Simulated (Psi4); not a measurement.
C6H18Al2, singlet, geometry from GFN2-xTB (such geometries of metal compounds can be far from the true shape). Base run: SVWN/STO-3G (Psi4 1.11).

Geometry (Å):
```xyz
26

Al     1.3060    -0.0802     0.0153
Al    -1.3074     0.0802     0.0059
C      0.0006     1.7112    -0.4256
H      0.8674     2.1998     0.0469
H     -0.8288     2.4135    -0.2426
H      0.1805     1.7655    -1.5089
C      1.8965     0.0139     1.9117
H      1.9981    -0.9647     2.3911
H      1.2304     0.5995     2.5533
H      2.8831     0.4853     1.9855
C      2.6407    -0.0167    -1.4612
H      3.3712    -0.8282    -1.3673
H      3.2306     0.9071    -1.4557
H      2.2211    -0.1046    -2.4694
C      0.0012    -1.7073    -0.4401
H     -0.8680    -2.1996     0.0240
H      0.8296    -2.4112    -0.2591
H     -0.1733    -1.7523    -1.5248
C     -1.9059    -0.0317     1.8985
H     -2.8765    -0.5358     1.9689
H     -2.0423     0.9436     2.3762
H     -1.2232    -0.5938     2.5436
C     -2.6319     0.0305    -1.4801
H     -3.2209    -0.8939    -1.4885
H     -2.2046     0.1291    -2.4841
H     -3.3639     0.8403    -1.3835
```
Charge 0, spin multiplicity 1.
All else is at Psi4's defaults (density fitting; Cartesian or spherical functions as each basis is defined).

Variants of this job, named by their change:

| change | basis functions | E (Eh) | dipole (D) | core-seconds (rough) |
|---|---|---|---|---|
| base | 66 | -712.83290 | 0.43 | 8 |
| basis = 6-31G | 116 | -721.39029 | 0.52 | 10 |
| basis = def2-SV(P) | 156 | -721.14151 | 0.59 | 20 |
| basis = 6-31G* | 164 | -721.47250 | 0.59 | 20 |
| basis = 6-31+G* | 196 | -721.48610 | 0.57 | 30 |
| basis = pcseg-1 | 210 | -721.46047 | 0.59 | 20 |
| basis = cc-pVDZ | 210 | -721.48591 | 0.59 | 30 |
| basis = def2-SVP | 210 | -721.18871 | 0.60 | 20 |
| basis = 6-31G** | 218 | -721.49951 | 0.60 | 20 |
| basis = cc-pV(D+d)Z | 220 | -721.49918 | 0.59 | 30 |
| basis = 6-311G** | 268 | -721.60223 | 0.59 | 30 |
| basis = def2-SVPD | 312 | -721.21272 | 0.59 | 50 |
| basis = 6-311++G** | 318 | -721.60504 | 0.58 | 60 |

Totals compare only among sets that treat the same electrons; sets with core potentials leave the core out.
